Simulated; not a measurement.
Species: neutral darmstadtium. Configuration: [Hg] 5f14 6p5 6d10 7s1 (a chosen configuration; the ground configuration is not known). All-electron calculation, Dirac Kohn-Sham, LDA (Slater exchange, Perdew-Wang correlation), spin-unpolarised, spherical densities, point nucleus; open shells are shared between the two j in proportion to 2j + 1. Program: a radial shooting solver on a logarithmic mesh with Libxc functionals.

Normalised radial functions P(r) = r R(r) (large component), r in bohr:

```
   r/bohr * 6p3/2 (the largest magnitude, 1.02, reaches the edge; | marks zero)
 0.001858                             *
 0.002538                             *
 0.003468                             |*
 0.004738                             |*
 0.006472                             | *
 0.008842                             |  *
  0.01208                             |   *
   0.0165                             |    *
  0.02255                             |     *
   0.0308                             |    *
  0.04208                             |  *
  0.05749                          *  |
  0.07853                      *      |
   0.1073                       *     |
   0.1466                             | *
   0.2002                             |         *
   0.2736                             |     *
   0.3737                   *         |
   0.5106               *             |
   0.6975                             |   *
   0.9529                             |                       *
    1.302                             |                          *
    1.779                             |               *
     2.43                             |     *
    3.319                             |*
    4.535                             *
    6.195                             *
    8.464                             *
```

6p3/2: eigenvalue -46.952 eV, 4 radial nodes at r = 0.0497, 0.138, 0.308, 0.663 bohr, <r> = 1.29 bohr, 90 % of the charge inside 1.85 bohr.

Cost: the run behind this took 0.27 s on one thread (processor not recorded).
